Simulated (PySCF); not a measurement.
## A survey of 31P NMR shifts

Method: shieldings: GIAO PBE0/pcSseg-1, structure optimised with GFN2-xTB, in PySCF 2.14.0 with density-fitted response routines (isolated molecule, single conformer, non-relativistic Hamiltonian, rapidly exchanging positions averaged).

Shieldings were converted by a linear fit to measured shifts: 31P: δ = 270.09 − 0.828σ (rms 18.1 ppm, 64 shifts vs H3PO4, solution or neat liquid). A few per cent of atoms miss by over 2 rms, more outside the fitted compound classes.

(1) Give the 31P shifts of `Cc1cpcpc1C(C)C`, `C=CC/P=P\n1cccc1`.

(2) Match the shifts 276.0, 260.3, 222.7, 2.3, -38.4, -56.1 ppm to `Cc1cpc(C(C)C)pc1`, `C/C=P/[C@H](C)CC`, `C[C@@H]1CC[C@@H](C)P1`, `CP1CCCCC1`, `C/C=P\CC(C)C`, `C=P(C)(C)C1CC1`.

Results:

(1) 
```json
{"compound": "[CH3:1][c:2]1[cH:3][p:4][cH:5][p:6][c:7]1[CH:8]([CH3:9])[CH3:10]", "environment": "P6: phosphorus bonded to 2 C, in a 6-membered ring", "δ (ppm)": "231.2"}
{"compound": "[CH3:1][c:2]1[cH:3][p:4][cH:5][p:6][c:7]1[CH:8]([CH3:9])[CH3:10]", "environment": "P4: phosphorus bonded to 2 C, in a 6-membered ring", "δ (ppm)": "212.3"}
{"compound": "[CH2:1]=[CH:2][CH2:3]/[P:4]=[P:5]\\[n:6]1[cH:7][cH:8][cH:9][cH:10]1", "environment": "P4: phosphorus bonded to C, P", "δ (ppm)": "534.1"}
{"compound": "[CH2:1]=[CH:2][CH2:3]/[P:4]=[P:5]\\[n:6]1[cH:7][cH:8][cH:9][cH:10]1", "environment": "P5: phosphorus bonded to N, P", "δ (ppm)": "483.4"}
```

(2) 276.0: C/C=P/[C@H](C)CC (phosphorus bonded to 2 C); 260.3: C/C=P\CC(C)C (phosphorus bonded to 2 C); 222.7: Cc1cpc(C(C)C)pc1 (phosphorus bonded to 2 C, in a 6-membered ring); 2.3: C=P(C)(C)C1CC1 (phosphorus bonded to 4 C); -38.4: C[C@@H]1CC[C@@H](C)P1 (phosphorus bonded to 2 C, H, in a 5-membered ring); -56.1: CP1CCCCC1 (phosphorus bonded to 3 C, in a 6-membered ring).

Timing: 8 timed runs behind this (PBE0/pcSseg-1 NMR shielding; inputs of 19 to 22 atoms) needed 26 s to 2.4 min of wall time each (median 65 s), on one thread of various Arm Neoverse and Intel Xeon processors (where recorded). Some hosts were shared with other jobs.
